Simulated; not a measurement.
Reactions of C₇H₁₄O, SMILES `CCCCC(=O)CC`.

Gas-phase electronic energies from the program, PBE0-D4/def2-TZVP geometries. CCSD(T)/CBS adds triple-zeta CCSD(T) − MP2 to the extrapolated MP2 energy (def2 sets, frozen cores). This one scheme is used for every species, atoms too. For atomizations the MP2-based limit and the directly extrapolated one differ by several kJ/mol either way, and by 10 to 25 for some Ge, Se and Sn compounds, so smaller differences from it don't rank the levels. Open shells (•) are unrestricted, without spin–orbit coupling. Spin–orbit coupling would lower the free atoms: a little for C, O. Elements past krypton have def2 core potentials. For In outer-core shells are correlated without core-valence functions, so the limit isn't a true one: a few kJ/mol of doubt a bond, and 10 to 20 or more in all where bonds break to atoms. Each species was taken in one conformer, which may not be the lowest.

```json
{"reaction": "`CCCCC(=O)CC` + H–F → `CCCF` + `CCC(C)=O`", "CCSD/CBS(def2) (kJ/mol)": "33", "CCSD(T)/CBS(def2) (kJ/mol)": "37"}
{"reaction": "`CCCCC(=O)CC` + `[OH][InH2]` → `CC[O][InH2]` + `CCCCC=O`", "CCSD/CBS(def2) (kJ/mol)": "77", "CCSD(T)/CBS(def2) (kJ/mol)": "77"}
{"reaction": "`CCCCC(=O)CC` + `CCCO` → `CCC(O)CC` + `CCC(=O)CC`", "CCSD/CBS(def2) (kJ/mol)": "-22", "CCSD(T)/CBS(def2) (kJ/mol)": "-23"}
{"reaction": "`CCCCC(=O)CC` → `CCCCCCC=O`", "CCSD/CBS(def2) (kJ/mol)": "25", "CCSD(T)/CBS(def2) (kJ/mol)": "26"}
{"reaction": "`CCCCC(=O)CC` + CH₄ → `CCCC(=O)CC` + `CC`", "CCSD/CBS(def2) (kJ/mol)": "5", "CCSD(T)/CBS(def2) (kJ/mol)": "7"}
{"reaction": "`CCCCC(=O)CC` + H₂S → `CCC(=O)S` + `CCCC`", "CCSD/CBS(def2) (kJ/mol)": "-14", "CCSD(T)/CBS(def2) (kJ/mol)": "-17"}
{"reaction": "`CCCCC(=O)CC` → 7 C• + 14 H• + O•", "CCSD/CBS(def2) (kJ/mol)": "8894", "CCSD(T)/CBS(def2) (kJ/mol)": "9012"}
{"reaction": "`CCCCC(=O)CC` → `CCCCC(C)=O` + `[CH2]` (triplet)", "CCSD/CBS(def2) (kJ/mol)": "417", "CCSD(T)/CBS(def2) (kJ/mol)": "429"}
{"reaction": "`CCCCC(=O)CC` + `BO` → `BOCC` + `CCC(=O)CC`", "CCSD/CBS(def2) (kJ/mol)": "28", "CCSD(T)/CBS(def2) (kJ/mol)": "30"}
{"reaction": "`CCCCC(=O)CC` + H₂ → `CCC(=O)CC` + `CC`", "CCSD/CBS(def2) (kJ/mol)": "-71", "CCSD(T)/CBS(def2) (kJ/mol)": "-66"}
```

Largest T1 diagnostic: 0.017, for `[OH][InH2]`.

Wall-clock times of runs on species here (2 to 22 atoms): PBE0-D4/def2-TZVP relaxation (22 runs), 0.15 to 55 s each on 2 to 4 threads, plus one NVIDIA H100 GPU for 7 of the runs; PBE0-D4/def2-TZVP vibrational analysis (15 runs), 0.15 s to 5.3 min each on 2 to 4 threads, plus one NVIDIA H100 GPU for one of the runs. They ran on various AMD EPYC, Arm Neoverse and Intel Xeon processors (where recorded). Some hosts and some GPUs were shared, so the times are rough. The program was a development build.
